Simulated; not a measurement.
Reactions of CH₄ClFOSi (`O[SiH2]C(F)Cl`).

Program: an electronic-structure code. Geometries: PBE0-D4/def2-TZVP. ΔE: electronic, gas phase. CBS: MP2 limit from def2 TZ/QZ plus the TZ coupled-cluster correction, frozen cores. This one scheme is used for every species. DFT in def2-TZVPP. Elements past krypton have def2 core potentials. For Te outer-core shells are correlated without core-valence functions, which leaves a few kJ/mol of doubt a bond. Each species was taken in one conformer, which may not be the lowest.

```
                                                         reaction  CCSD(T)/CBS(def2) (kJ/mol)
                                 `O[SiH2]C(F)Cl` → `O[SiH](Cl)CF`                        -163
              `O[SiH2]C(F)Cl` + SiH₄ → `FC([SiH3])Cl` + `O[SiH3]`                          13
                                 `O[SiH2]C(F)Cl` → `O[SiH](F)CCl`                           ?
                        `O[SiH2]C(F)Cl` + H₂ → `O[SiH2]CCl` + H–F                        -120
                              `O[SiH2]C(F)Cl` → `FCCl` + `O[SiH]`                         173
                `O[SiH2]C(F)Cl` + H₂Te → `O[SiH2]C(F)[TeH]` + HCl                         -28
`O[SiH2]C(F)Cl` + `C=C[SiH](O)O` → `C=C[SiH](O)O[SiH2]O` + `FCCl`                        -142
                    `O[SiH2]C(F)Cl` + BH₃ → `B[SiH2]C(F)Cl` + H₂O                           ?
    `O[SiH2]C(F)Cl` + `O[SiH](O)O` → `O[SiH2]O[SiH](O)O` + `FCCl`                        -144
                      `O[SiH2]C(F)Cl` + H₂ → `FC([SiH3])Cl` + H₂O                           ?
```

**Question.** Fill in the missing values. (Best estimate.)

**Answer.** The calculation gave: `O[SiH2]C(F)Cl` → `O[SiH](F)CCl`: -255.1 kJ/mol; `O[SiH2]C(F)Cl` + BH₃ → `B[SiH2]C(F)Cl` + H₂O: +108.9 kJ/mol; `O[SiH2]C(F)Cl` + H₂ → `FC([SiH3])Cl` + H₂O: +74.2 kJ/mol.

Largest T1 diagnostic: 0.016, for `O[SiH]`.

Wall times of runs on species here (2 to 15 atoms): PBE0-D4/def2-TZVPP single point (21 runs), 0.05 to 16 s each on 2 to 4 threads, plus one NVIDIA H100 GPU for 2 of the runs; PBE0-D4/def2-TZVP relaxation (20 runs), 0.15 s to 4.3 min each on 2 to 4 threads, plus one NVIDIA H100 GPU for 2 of the runs. They ran on various AMD EPYC and Arm Neoverse processors (where recorded). Some hosts and some GPUs were shared with other jobs. The program was a development build.
